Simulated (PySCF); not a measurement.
Compound: C4H9NO2.
Bonds: C1–C2, C2–C3, C2–C4, C2–N5, N5–O6 (double), N5–O7. Hydrogens: H8, H9, H10 on C1; H11, H12, H13 on C3; H14, H15, H16 on C4.

Method: PBE0-D3(BJ)/def2-SVP geometry optimisation, gas phase in PySCF 2.14.0.

(1) Give the optimised bond lengths and angles.

Answers

(1) 
```tsv
bond	length (Å)	order
C1–C2, C2–C3, C2–C4	1.522	single
C2–N5	1.537	single
N5=O6, N5–O7	1.208	double/single
C1–H8 and 8 like bonds	1.099	single
```

Bonds in one row agree within 0.01 Å and their mean is given. Orders are formal, as drawn. A selection of angles:
```tsv
angle	degrees
C2–C1–H8	109.3
C2–C1–H9	111.0
H8–C1–H9	108.2
H8–C1–H10	108.9
C1–C2–C3	111.5
C1–C2–N5	106.0
C4–C2–N5	108.9
C2–N5–O6	118.4
C2–N5–O7	116.4
O6–N5–O7	125.2
```

Dihedral angles: C1–C2–N5–O6 120° (anticlinal).

Of the pairs four or more bonds apart, O7···H11 is among the closest relative to their van der Waals radii: 2.52 Å, 93 % of the sum of Bondi's values. N5 (nitro nitrogen) is planar (angles 125.2°, 118.4° and 116.4°, sum 360.0°, 0.00 Å off the plane of its three neighbours).

Point group: Cs (tolerance 0.08 Å). PBE0-D3(BJ)/def2-SVP frequencies: not computed here.

Time: 39 s; peak memory 0.59 GiB. Hardware: an Intel Xeon 6975P-C with one thread (shared host). These figures are those of the optimisation.
